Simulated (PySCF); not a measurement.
A species of formula C4H9O3 (doublet) has this rotational fingerprint, computed with PBE0-D3(BJ)/def2-SVP geometry optimisation, gas phase in PySCF 2.14.0:

- Rotational constants: A = 6230, B = 1457, C = 1236 MHz
- Dipole components: |μa| = 2.57 D, |μb| = 0.37 D, |μc| = 0.52 D
- Inertial defect: -19.16 u·Å²
- κ: -0.91

Question: Which candidate fits, each taken in the one conformer that was computed?
A. `[CH3:1][O:2][CH2:3][CH2:4][C@H:5]([O:6])[OH:7]` (doublet state) with C1–O2–C3–C4 -77°, O2–C3–C4–C5 -176°, C3–C4–C5–O6 180°, C4–C5–O7–H 115°
B. `[CH3:1][O:2][CH2:3][CH2:4][C:5]([OH:6])[OH:7]` (doublet state) with C1–O2–C3–C4 176°, O2–C3–C4–C5 -58°, C3–C4–C5–O6 -165°, C4–C5–O6–H -167°, C4–C5–O7–H -35°

Answer: B. It is COCC[C](O)O, a near-prolate asymmetric top, point group C1. The candidates at the same level (rigid rotor, commonest isotopes):

```tsv
SMILES	A (MHz)	B (MHz)	C (MHz)	μa (D)	μb (D)	μc (D)	Δ (u·Å²)	point group	rotor
COCC[C@H]([O])O	6499	1219	1084	0.64	0.57	0.76	-26.04	C1	near-prolate asymmetric top
COCC[C](O)O	6230	1457	1236	2.57	0.37	0.52	-19.16	C1	near-prolate asymmetric top
```

`COCC[C@H]([O])O` has B 16 % too low. No structure here is proved a minimum.

Cost: of two timed runs behind this (PBE0-D3(BJ)/def2-SVP geometry optimisation; inputs of 16 atoms), the shorter took 1.7 min of wall time and the longer 2 min, on one thread (processor not recorded).
